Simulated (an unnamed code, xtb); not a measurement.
One start relaxed at several levels (xtb for GFN2-xTB, else the unnamed code in def2-TZVP with def2 ECPs; correlated levels with the program's default frozen cores; the unnamed code runs restricted): SnH3(CH3), start shape: tetrahedral.

```xyz
8

Sn    -0.7309     0.7400     0.1315
H     -0.1755     1.9175     1.3708
H     -1.0055     1.5942    -1.4261
H     -2.2651    -0.0230     0.6749
C      0.8540    -0.8645    -0.1536
H      0.8171    -1.2345    -1.1782
H      1.8392    -0.4421     0.0444
H      0.6668    -1.6875     0.5363
```
Charge 0, spin multiplicity 1.

CCSD(T) started from a stationary point reached with frozen-core MP2/def2-TZVP with def2 ECPs. Bonds are judged by distance (1.2 times the sum of covalent radii, 1.32 for bridging hydrogen, 1.5 where pieces are held stiffly; atoms across a flat four-ring of two O, N, S or halogen bridges, and doubly bridged s-block atoms, are not joined).

| level | first stationary point | lowering from it (kcal/mol) | final structure | point group | C–Sn bonds (Å) | C–H bonds (Å) | Sn–H bonds (Å) | lowest mode (cm⁻¹) | rough cost (core-s, shared machine) |
|---|---|---|---|---|---|---|---|---|---|
| GFN2-xTB | minimum | 0.0 | same bonds, tetrahedral | C3v | 2.146 | 1.084 | 1.658 | 120 | - |
| CAM-B3LYP | minimum | 0.0 | same bonds, tetrahedral | C3v | 2.140 | 1.088 | 1.705 | 117 | 200 |
| MP2 | minimum | 0.0 | same bonds, tetrahedral | C3v | 2.125 | 1.089 | 1.690 | 124 | 400 |
| CCSD(T) | minimum | 0.0 | same bonds, tetrahedral | C3v | 2.138 | 1.093 | 1.702 | 119 | 6000 (from a pre-relaxed start) |

GFN2-xTB: Another start of this set ends 0.18 kcal/mol lower at this level (CH4Sn + H2, closest contact Sn···H 2.92 Å; Cs).
CCSD(T): Frozen orbitals beyond the core potentials: 5.
